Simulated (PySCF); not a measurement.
## How methods differ on the ionisation energy of Pu⁷⁴⁺

Pu⁷⁴⁺ [Ar] 3d2 [3d3/2^2, M_J = 2] → Pu⁷⁵⁺ [Ar] 3d1 [3d3/2^1, M_J = 3/2], as a difference of total energies. Calculation: PySCF 2.14, in an even-tempered Gaussian basis (15 s from 28 bohr⁻², ratio 2.8; 13 p from 37 bohr⁻², ratio 2.8; 8 d from 37 bohr⁻², ratio 2.8; 3 f from 110 bohr⁻², ratio 3); the two-component X2C-1e Hamiltonian. Correlated levels: [Ne] frozen; the 72 highest virtual spinors dropped. "Screened" scales the spin-orbit matrix elements by Boettger's factors to mimic the two-electron term; Breit and QED terms are absent.

| method | ionisation energy (eV) |
| --- | --- |
| GHF (spin-free) | 9391.8 |
| GMP2 (spin-free) | 9391.3 |
| GHF (screened spin-orbit) | 9523.8 |
| GMP2 (screened spin-orbit) | 9523.7 |

Breit and QED terms and the two-electron picture change are absent.

The spin-free rows relax to the high-spin LS determinant and lack the spin-orbit shift.

The labels give the starting determinants; with spin-orbit coupling the two ends relaxed to ⟨J²⟩ = 6.00, ⟨L²⟩ = 10.12, ⟨S²⟩ = 1.63 and ⟨J²⟩ = 3.75, ⟨L²⟩ = 6.18, ⟨S²⟩ = 0.93.

For comparison: 9520 ± 90 eV (theoretical estimate listed by NIST; NIST Atomic Spectra Database, ionization energies).
